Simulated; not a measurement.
Polarisabilities and homonuclear dispersion coefficients (atomic units). Calculated with a radial shooting solver on a logarithmic mesh with Libxc functionals: scalar-relativistic Kohn-Sham, LDA (Slater exchange, VWN5 correlation), spin-polarised, spherical densities, finite nucleus; open shells are filled with parallel spins first (spin-orbit coupling, left out, can overturn this in heavy ions); Fermi nuclear charge, rms radius of each element as measured or else 0.836 A^(1/3) + 0.57 fm. Response by self-consistent Sternheimer equations with the Hartree and adiabatic LDA kernel, the relativistic mass of each level held fixed and spin-orbit coupling left out. For heavy and open-shell atoms this level of theory can miss by tens of per cent. "Uncoupled" leaves out the induced potential. Quadrupole and octupole values are given only where no p, d or f shell is open.

species      configuration  alpha1 (bohr^3)  alpha1, uncoupled  alpha2 (bohr^5)  alpha3 (bohr^7)     C6     C8  recommended alpha1
Sr3+     [Ar] 3d10 4s2 4p5            4.502              7.141                -                -  18.71      -                   -
Kr+      [Ar] 3d10 4s2 4p5            10.92              17.01                -                -  67.46      -                   -
Rn                    [Rn]            35.61              60.11            305.0             5695  440.1  19480            35 +/- 2
Pb+               [Hg] 6p1            26.50              43.23                -                -  225.9      -                   -
Mn3+              [Ar] 3d4            2.081              2.619                -                -  5.209      -                   -
P2+           [Ne] 3s2 3p1            9.037              15.25                -                -  32.27      -                   -
Cd3+              [Kr] 4d9            3.839              5.752                -                -  17.26      -                   -

Recommended values: Schwerdtfeger and Nagle, table of static dipole polarisabilities (2023 update), measured or computed.

Time and hardware: 7 timed runs behind this took 0.37 to 1.8 s of wall time each (median 0.69 s), on one thread (processor not recorded).
